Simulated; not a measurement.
input.yaml

```yaml
crystal:
  periodic: [false, false, false]
  atoms:
    - { symbol: Zr, position_ang: [0.0, 0.0, 0.0] }
    - { symbol: Cl, position_ang: [0.0, 0.0, 2.52] }
    - { symbol: O, position_ang: [1.952, 0.0, -0.6893] }
    - { symbol: H, position_ang: [2.2684, -0.9521, -0.806] }
    - { symbol: O, position_ang: [-0.975, 1.6891, -0.6893] }
    - { symbol: H, position_ang: [-1.9328, 1.4584, -0.9117] }
    - { symbol: "N", position_ang: [-1.0409, -1.8034, -0.7359] }
    - { symbol: H, position_ang: [-1.5759, -2.4197, -0.0595] }
    - { symbol: H, position_ang: [-1.0055, -2.0526, -1.7656] }
basis:
  gaussian: { orbitals: def2-SVP }
hamiltonian:
  xc: pbe
relax:
  f_tol: 0.02
  max_steps: 40
```

Launched with:

```bash
$ dft run input.yaml --threads 2 --pin off --max-ram 3072MiB --backend cpu --events-out ev --progress --plain --runs-dir out
```

Hardware: 2 threads of Arm Neoverse V2 (shared host).

Q: Roughly how long does this run take, and how much memory?

A: 39 s, with a peak of 0.16 GiB, for 16 ionic steps.
